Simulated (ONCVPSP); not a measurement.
# lanthanum (La): ONCV pseudisation with PBEsol, scalar-relativistic reference atom.

The input file (ONCVPSP 4.0.1):

```
# ATOM AND REFERENCE CONFIGURATION
# atsym  z   nc   nv     iexc    psfile
  La 57.00    9    5  -116133      upf
#
#   n    l    f
    1    0    2.00
    2    0    2.00
    2    1    6.00
    3    0    2.00
    3    1    6.00
    3    2   10.00
    4    0    2.00
    4    1    6.00
    4    2   10.00
    5    0    2.00
    5    1    6.00
    5    2    1.00
    6    0    1.75
    6    1    0.25
#
# PSEUDOPOTENTIAL AND OPTIMIZATION
# lmax
    3
#
#   l,   rc,      ep,       ncon, nbas, qcut
    0    2.85    0.00    4    7    4.40
    1    3.40    0.00    4    9    3.30
    2    3.70    0.00    4    9    4.80
    3    4.05    0.10    4    7    2.80
#
# LOCAL POTENTIAL
# lloc, lpopt,  rc(5),   dvloc0
    4    5    2.75    4.00
#
# VANDERBILT-KLEINMAN-BYLANDER PROJECTORs
# l, nproj, debl
    0    2    2.10
    1    2    3.70
    2    2    3.70
    3    2    2.90
#
# MODEL CORE CHARGE
# icmod, fcfact, rcfact
    0    0.00    0.00
#
# LOG DERIVATIVE ANALYSIS
# epsh1, epsh2, depsh
   -3.00    5.00    0.02
#
# OUTPUT GRID
# rlmax, drl
    6.00    0.01
#
# TEST CONFIGURATIONS
# ncnf
    4
# nvcnf
#   n    l    f
    5
    5    0    2.00
    5    1    6.00
    5    2    1.00
    6    0    2.00
    6    1    0.00
#
    5
    5    0    2.00
    5    1    6.00
    5    2    1.00
    6    0    1.00
    6    1    0.00
#
    5
    5    0    2.00
    5    1    6.00
    5    2    1.00
    6    0    0.00
    6    1    0.00
#
    5
    5    0    2.00
    5    1    6.00
    5    2    1.00
    6    0    0.00
    6    1    2.00
#
```

Command:

```bash
oncvpsp.x < La.dat > La.out
```

Output (shortened: citation, most of the input echo, consistency checks and plot data are left out):

```
ONCVPSP  (Optimized Norm-Conservinng Vanderbilt PSeudopotential)
scalar-relativistic version 4.0.1

#   n    l    f        energy (Ha)
    1    0    2.00    -1.4234819E+03
    2    0    2.00    -2.2662453E+02
    2    1    6.00    -2.0314168E+02
    3    0    2.00    -4.8472980E+01
    3    1    6.00    -4.0975484E+01
    3    2   10.00    -3.0197706E+01
    4    0    2.00    -9.7903797E+00
    4    1    6.00    -7.3518202E+00
    4    2   10.00    -3.8241044E+00
    5    0    2.00    -1.4418526E+00
    5    1    6.00    -8.3352829E-01
    5    2    1.00    -1.2233475E-01
    6    0    1.75    -1.4209523E-01
    6    1    0.25    -5.4369061E-02

Reference configufation results
  iterations    26
  all-electron total energy (Ha)   -8.48998257D+03

Begin loop to  construct optimized pseudo wave functions
and semi-local pseudopoentials for all angular momenta

Calculating optimized projector #   1

 for l=   0

    Fraction of norm inside rc  0.982574
    Optimizing pswf for qcut=   4.40 a_B^-1,  ecut=   9.67 Ha
    Residual kinetic energy error=  8.13D-07 Ha

    Energy error per electron        Cutoff
         Ha          eV             Ha
         0.01000     0.27211        2.19
         0.00100     0.02721        5.62
         0.00010     0.00272        7.24
         0.00001     0.00027        8.59

Calculating optimized projector #   2

 for l=   0

    Fraction of norm inside rc  0.126257
    Optimizing pswf for qcut=   4.40 a_B^-1,  ecut=   9.67 Ha
    Residual kinetic energy error=  4.99D-06 Ha

    Energy error per electron        Cutoff
         Ha          eV             Ha
         0.01000     0.27211        1.82
         0.00100     0.02721        5.76
         0.00010     0.00272        7.77
         0.00001     0.00027        9.35

Calculating optimized projector #   1

 for l=   1

    Fraction of norm inside rc  0.982129
    Optimizing pswf for qcut=   3.30 a_B^-1,  ecut=   5.43 Ha
    Residual kinetic energy error=  4.90D-05 Ha

    Energy error per electron        Cutoff
         Ha          eV             Ha
         0.01000     0.27211        3.39
         0.00100     0.02721        4.37
         0.00010     0.00272        5.52
         0.00001     0.00027       14.00

Calculating optimized projector #   2

 for l=   1

    Fraction of norm inside rc  0.087509
    Optimizing pswf for qcut=   3.30 a_B^-1,  ecut=   5.43 Ha
    Residual kinetic energy error=  1.70D-05 Ha

    Energy error per electron        Cutoff
         Ha          eV             Ha
         0.01000     0.27211        2.48
         0.00100     0.02721        3.74
         0.00010     0.00272        4.84
         0.00001     0.00027        5.90

   Wellstate for l =  2  n = 10
     eigenvalue =   3.5777
     asymptotic potential =   4.0777
     half-point radius =  6.4509

Calculating optimized projector #   1

 for l=   2

    Fraction of norm inside rc  0.762691
    Optimizing pswf for qcut=   4.80 a_B^-1,  ecut=  11.52 Ha
    Residual kinetic energy error=  1.07D-09 Ha

    Energy error per electron        Cutoff
         Ha          eV             Ha
         0.01000     0.27211        4.13
         0.00100     0.02721        5.76
         0.00010     0.00272        7.11
         0.00001     0.00027        8.30

Calculating optimized projector #   2

 for l=   2

    Fraction of norm inside rc  0.187979
    Optimizing pswf for qcut=   4.80 a_B^-1,  ecut=  11.52 Ha
    Residual kinetic energy error=  4.11D-06 Ha

    Energy error per electron        Cutoff
         Ha          eV             Ha
         0.01000     0.27211        7.25
         0.00100     0.02721        9.14
         0.00010     0.00272       10.63
         0.00001     0.00027       11.76

WARNING wellstate: localized bound state found for n= 4 l= 3
WARNING this state with energy -0.17174545
WARNING will be used for the first projector

   Wellstate for l =  3  n =  9
     eigenvalue =   2.7283
     asymptotic potential =   3.2283
     half-point radius =  6.9384

Calculating optimized projector #   1

 for l=   3

    Fraction of norm inside rc  0.994716
    Optimizing pswf for qcut=   2.80 a_B^-1,  ecut=   3.92 Ha
    Residual kinetic energy error=  6.90D-02 Ha

    Energy error per electron        Cutoff
         Ha          eV             Ha
         0.01000     0.27211       10.21
         0.00100     0.02721       12.74
         0.00010     0.00272       16.91
         0.00001     0.00027       26.70

Calculating optimized projector #   2

 for l=   3

    Fraction of norm inside rc  0.225976
    Optimizing pswf for qcut=   2.80 a_B^-1,  ecut=   3.92 Ha
    Residual kinetic energy error=  2.75D-01 Ha

    Energy error per electron        Cutoff
         Ha          eV             Ha
         0.01000     0.27211        9.25
         0.00100     0.02721       15.58
         0.00010     0.00272       17.70
         0.00001     0.00027       25.20

Construct Vanderbilt / Kleinmman-Bylander projectors

B matrix Hermiticity error, ll=   0
   1   2    8.6049E-05

  Orthonormal projector coefficients -3.0038E+00 -8.2469E-01

B matrix Hermiticity error, ll=   1
   1   2    3.1442E-05

  Orthonormal projector coefficients -3.0411E+00 -9.6275E-01

B matrix Hermiticity error, ll=   2
   1   2    1.3617E-04

  Orthonormal projector coefficients -3.1347E+00 -1.3206E+00

B matrix Hermiticity error, ll=   3
   1   2    2.2456E-04

  Orthonormal projector coefficients -2.4615E+00 -2.3668E+00

Pseudoatom total energy  -31.737071

Diagnostic tests using Vanderbilt-Kleinman-Bylander pseudopotentials
  1 or more projectors used as specified by nproj input data

   l    rcore       rmatch      e in        delta e   norm test  slope test

   0   2.8576579   2.9444226  -1.4418526   0.0000003   1.0001488   1.0001391
   0   2.8576579   2.9444226  -0.1420952   0.0000004   1.0000108   1.0000082

   1   3.4193980   3.5232184  -0.8335283   0.0000000   1.0000921   1.0000879
   1   3.4193980   3.5232184  -0.0543691   0.0000003   1.0000088   1.0000072

   2   3.7181028   3.8309924  -0.1223348  -0.0000002   1.0000413   1.0000433
   2   3.7181028   3.8309924   3.5776652   0.0000263   1.0000786   1.0000786

   3   4.0671585   4.1906463  -0.1717455  -0.0000004   1.0044236   1.0044245
run_diag: lschvkbbe ERROR   2   7   3  60  2.72825454E+00  3.05108000E+00
   3   4.0671585   4.1906463   2.7282545   0.3228255   6.4253366  24.7365551

 Testing for bound ghosts
   n   l    E NL Schr. Eq   E Basis Diag.   E Cutoff

   1   0       -1.441852       -1.441848     23.45
   2   0       -0.142095       -0.135560     23.45

   2   1       -0.833528       -0.833517     34.05
   3   1       -0.054369       -0.045689     34.05

   3   2       -0.122335       -0.122222     32.08

       3                       -0.171574     18.03  WARNING - GHOST(-)

 Testing for highly-localized positive-energy ghosts
       l    <radius>/rc     E Basis Diag.   E Cutoff

Test configuration 0

   n   l     f        eae           eps        diff
   1   0  2.0000-1423.48188671
   2   0  2.0000 -226.62452601
   2   1  6.0000 -203.14168226
   3   0  2.0000  -48.47298017
   3   1  6.0000  -40.97548427
   3   2 10.0000  -30.19770577
   4   0  2.0000   -9.79037967
   4   1  6.0000   -7.35182023
   4   2 10.0000   -3.82410443
   5   0  2.0000   -1.44185256   -1.44185229    2.78D-07
   5   1  6.0000   -0.83352829   -0.83352824    4.53D-08
   5   2  1.0000   -0.12233475   -0.12233490   -1.52D-07
   6   0  1.7500   -0.14209523   -0.14209486    3.72D-07
   6   1  0.2500   -0.05436906   -0.05436875    3.11D-07

    Total energies and differences
      AE_ref= -8.48998257D+03  AE_tst= -8.48998257D+03  dif=  0.00D+00
      PS_ref= -3.17370706D+01  PS_tst= -3.17370706D+01  dif=  6.68D-11
      PSP excitation error= -6.68D-11

Test configuration 1

   n   l     f        eae           eps        diff
   1   0  2.0000-1423.47120850
   2   0  2.0000 -226.61389633
   2   1  6.0000 -203.13106047
   3   0  2.0000  -48.46231154
   3   1  6.0000  -40.96481728
   3   2 10.0000  -30.18704293
   4   0  2.0000   -9.77972624
   4   1  6.0000   -7.34117624
   4   2 10.0000   -3.81348155
   5   0  2.0000   -1.43131611   -1.43121544    1.01D-04
   5   1  6.0000   -0.82316012   -0.82315327    6.85D-06
   5   2  1.0000   -0.11402178   -0.11404700   -2.52D-05
   6   0  2.0000   -0.13616429   -0.13615657    7.72D-06

    Total energies and differences
      AE_ref= -8.48998257D+03  AE_tst= -8.49000440D+03  dif= -2.18D-02
      PS_ref= -3.17370706D+01  PS_tst= -3.17589038D+01  dif= -2.18D-02
      PSP excitation error=  2.35D-07

Test configuration 2

   n   l     f        eae           eps        diff
   1   0  2.0000-1423.68818955
   2   0  2.0000 -226.83009666
   2   1  6.0000 -203.34729219
   3   0  2.0000  -48.67852976
   3   1  6.0000  -41.18103484
   3   2 10.0000  -30.40322640
   4   0  2.0000   -9.99566334
   4   1  6.0000   -7.55704826
   4   2 10.0000   -4.02918585
   5   0  2.0000   -1.64585206   -1.64645474   -6.03D-04
   5   1  6.0000   -1.03697154   -1.03709357   -1.22D-04
   5   2  1.0000   -0.31344216   -0.31333931    1.03D-04
   6   0  1.0000   -0.30768502   -0.30775044   -6.54D-05

    Total energies and differences
      AE_ref= -8.48998257D+03  AE_tst= -8.48978392D+03  dif=  1.99D-01
      PS_ref= -3.17370706D+01  PS_tst= -3.15383687D+01  dif=  1.99D-01
      PSP excitation error= -5.42D-05

Test configuration 3

   n   l     f        eae           eps        diff
   1   0  2.0000-1423.94212535
   2   0  2.0000 -227.08295197
   2   1  6.0000 -203.60018336
   3   0  2.0000  -48.93130754
   3   1  6.0000  -41.43381071
   3   2 10.0000  -30.65597537
   4   0  2.0000  -10.24775846
   4   1  6.0000   -7.80901341
   4   2 10.0000   -4.28084273
   5   0  2.0000   -1.89461073   -1.89639013   -1.78D-03
   5   1  6.0000   -1.28345931   -1.28382867   -3.69D-04
   5   2  1.0000   -0.53877599   -0.53863228    1.44D-04

    Total energies and differences
      AE_ref= -8.48998257D+03  AE_tst= -8.48938526D+03  dif=  5.97D-01
      PS_ref= -3.17370706D+01  PS_tst= -3.11394475D+01  dif=  5.98D-01
      PSP excitation error= -3.18D-04

Test configuration 4

   n   l     f        eae           eps        diff
   1   0  2.0000-1423.55178889
   2   0  2.0000 -226.69411763
   2   1  6.0000 -203.21120712
   3   0  2.0000  -48.54287115
   3   1  6.0000  -41.04536223
   3   2 10.0000  -30.26755568
   4   0  2.0000   -9.86015044
   4   1  6.0000   -7.42151878
   4   2 10.0000   -3.89364510
   5   0  2.0000   -1.51062302   -1.51133791   -7.15D-04
   5   1  6.0000   -0.90085344   -0.90088770   -3.43D-05
   5   2  1.0000   -0.17492477   -0.17475820    1.67D-04
   6   1  2.0000   -0.08391157   -0.08392667   -1.51D-05

    Total energies and differences
      AE_ref= -8.48998257D+03  AE_tst= -8.48982441D+03  dif=  1.58D-01
      PS_ref= -3.17370706D+01  PS_tst= -3.15788436D+01  dif=  1.58D-01
      PSP excitation error= -7.26D-05
```

The run took about 5.4 s on one core of a shared server CPU.
